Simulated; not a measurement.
Species: Ds. Configuration: [Rn] 5f14 6d9 7s1 (a chosen configuration; the ground configuration is not known).

Method: scalar-relativistic Kohn-Sham, Wu-Cohen GGA, spin-polarised, spherical densities, point nucleus; open shells are filled with parallel spins first (spin-orbit coupling, left out, can overturn this in heavy ions); computed with a radial shooting solver on a logarithmic mesh with Libxc functionals.

Energy parts (eV):
part                       energy
total                 -1219041.50
kinetic                1614581.76
electron-nucleus      -3251952.97
Hartree                 436244.62
exchange-correlation    -17914.90

Orbitals (lengths in bohr, moments of r in powers of bohr; <r^-3> diverges for s and p1/2):
orbital	occ.	eigenvalue (eV)	<r^-3>	<1/r>	<r^2>	<r^4>
1s up	1	-184218.2	-	182.8	0.0001479	6.832e-08
1s down	1	-184218.1	-	182.8	0.0001479	6.832e-08
2s up	1	-37171.44	-	42.97	0.002160	8.433e-06
2s down	1	-37171.41	-	42.97	0.002160	8.433e-06
2p up	3	-28082.09	106700	30.60	0.002233	0.00001010
2p down	3	-28082.06	106700	30.60	0.002233	0.00001010
3s up	1	-9899.010	-	15.30	0.01406	0.0003008
3s down	1	-9898.992	-	15.30	0.01406	0.0003008
3p up	3	-7472.938	27870	11.96	0.01680	0.0004422
3p down	3	-7472.919	27870	11.96	0.01680	0.0004422
3d up	5	-5984.162	2504	10.80	0.01432	0.0003552
3d down	5	-5984.136	2504	10.80	0.01432	0.0003552
4s up	1	-2791.371	-	6.672	0.06298	0.005651
4s down	1	-2791.337	-	6.672	0.06298	0.005650
4p up	3	-2008.042	8023	5.423	0.07957	0.009142
4p down	3	-2008.010	8023	5.423	0.07957	0.009142
4d up	5	-1441.333	677.8	4.857	0.08583	0.01113
4d down	5	-1441.295	677.8	4.857	0.08583	0.01113
4f up	7	-906.9839	158.9	4.502	0.07806	0.01027
4f down	7	-906.9483	158.9	4.502	0.07806	0.01027
5s up	1	-705.3836	-	3.144	0.2450	0.08321
5s down	1	-705.3137	-	3.144	0.2450	0.08321
5p up	3	-446.8942	2256	2.567	0.3295	0.1528
5p down	3	-446.8265	2256	2.567	0.3295	0.1528
5d up	5	-242.6554	166.7	2.186	0.4267	0.2676
5d down	5	-242.5791	166.7	2.186	0.4266	0.2673
6s up	1	-119.5237	-	1.405	1.051	1.556
6s down	1	-119.2680	-	1.407	1.048	1.547
5f up	7	-55.5856	27.21	1.728	0.6624	0.7574
5f down	7	-55.4484	27.25	1.730	0.6604	0.7507
6p up	3	-52.8519	419.7	1.065	1.702	4.276
6p down	3	-52.3541	422.9	1.068	1.692	4.217
7s up	1	-8.5941	-	0.4855	7.737	95.24
7s down	0	-7.5766	-	0.4819	7.946	102.9
6d up	5	-6.0930	14.78	0.6715	4.482	38.99
6d down	4	-5.2055	15.06	0.6752	4.489	40.33

The highest occupied level is 6d down at -5.206 eV. The configuration is held as typed, so some empty levels lie below it. Spin moment in Bohr magnetons: 2. The density falls to 0.001 e/bohr^3 at r = 4.41 bohr. Summed over all electrons, <r^2> = 79.22 bohr^2, which gives a Langevin (diamagnetic) susceptibility term of -62.7 x 10^-6 cm^3/mol.

The calculation behind this took 0.46 s of wall time on one thread (processor not recorded).
